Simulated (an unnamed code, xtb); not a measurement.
One start, two levels: [WCl5]+ (intended: SMILES [Cl][W+]([Cl])([Cl])([Cl])[Cl]), bond W1-Cl5 stretched by 0.9 A.

```xyz
6

W     -0.0994     0.0953    -0.0516
Cl    -0.1637     0.6479    -2.1664
Cl     1.3196     1.7759     0.3458
Cl    -1.5278    -1.5766    -0.4421
Cl     1.9995    -1.9248     0.9656
Cl    -1.5283     0.9822     1.3487
```
Charge +1, spin multiplicity 1.

With GFN2-xTB (xtb) the first stationary point (minimum) lies 41.5 kcal/mol below the start; the intended bonds are there; point group D3h.

**Question.** What does PBE0/def2-TZVP with def2 ECPs, restricted as run in the unnamed code give from the same start?

**Answer.** The same connectivity: the first stationary point (minimum) lies 64.9 kcal/mol below the start; the intended bonds are there; point group D3h.
Bond lengths (Å): W1–Cl2 2.202, W1–Cl3 2.246, W1–Cl4 2.246, W1–Cl5 2.202, W1–Cl6 2.202; angles (°): Cl2–W1–Cl3 90.0, Cl2–W1–Cl4 90.0, Cl2–W1–Cl5 120.1, Cl2–W1–Cl6 119.9, Cl3–W1–Cl4 179.9, Cl3–W1–Cl5 89.9, Cl3–W1–Cl6 90.0, Cl4–W1–Cl5 89.9, Cl4–W1–Cl6 90.0, Cl5–W1–Cl6 120.1. Spin–orbit coupling is left out, which matters for heavy atoms. Bonds are judged by distance (1.2 times the sum of covalent radii, 1.32 for bridging hydrogen, 1.5 where pieces are held stiffly; atoms across a flat four-ring of two O, N, S or halogen bridges, and doubly bridged s-block atoms, are not joined).
